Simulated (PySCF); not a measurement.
A mixed set of molecules. Computed with PySCF 2.14.0, density-fitted response routines, TDDFT B3LYP/def2-SVPD, vertical, gas phase, core orbitals frozen in the response. Geometries: PBE0-D3(BJ)/def2-SVP; one conformer of each isolated species. Triplets are in the Tamm–Dancoff approximation.

Question: Rank by computed LUMO energy, highest first.
A. `C#C[C@@H]1COC[C@@H](F)[SiH2]1`
B. `C=C[Si@@H](C#CCF)OC`
C. `C[Si@H]1C[Si@H](C(F)(F)F)C1`
D. `C1=C[SiH2]C=C1`
E. `FC(F)(F)[SiH2][SiH2]C1CC1`

Answer: A (0.10 eV), C (-0.11 eV), E (-0.52 eV), B (-1.25 eV), D (-1.78 eV).

| SMILES | LUMO (eV) | S1 (eV) | f (S1) | T1 (eV) | α (au) | HOMO (eV) | S1 mainly |
| --- | --- | --- | --- | --- | --- | --- | --- |
| C#C[C@@H]1COC[C@@H](F)[SiH2]1 | 0.10 | 6.14 | 0.007 | 5.26 | 100.1 | -7.20 | H→L (35%) |
| C[Si@H]1C[Si@H](C(F)(F)F)C1 | -0.11 | 6.54 | 0.000 | 6.34 | 100.9 | -7.74 | H→L (99%) |
| FC(F)(F)[SiH2][SiH2]C1CC1 | -0.52 | 6.55 | 0.032 | 5.89 | 107.2 | -7.94 | H→L (96%) |
| C=C[Si@@H](C#CCF)OC | -1.25 | 5.31 | 0.001 | 4.26 | 105.5 | -7.80 | H→L (77%) |
| C1=C[SiH2]C=C1 | -1.78 | 4.34 | 0.056 | 2.68 | 71.2 | -6.62 | H→L (97%) |

H and L stand for HOMO and LUMO.

Time and hardware: 5 timed runs behind this (TDDFT B3LYP/def2-SVPD; inputs of 11 to 18 atoms) took 61 s to 13 min of wall time each (median 6.7 min), on one thread of various AMD EPYC and Arm Neoverse processors (where recorded). Some hosts were shared, so the times are rough.
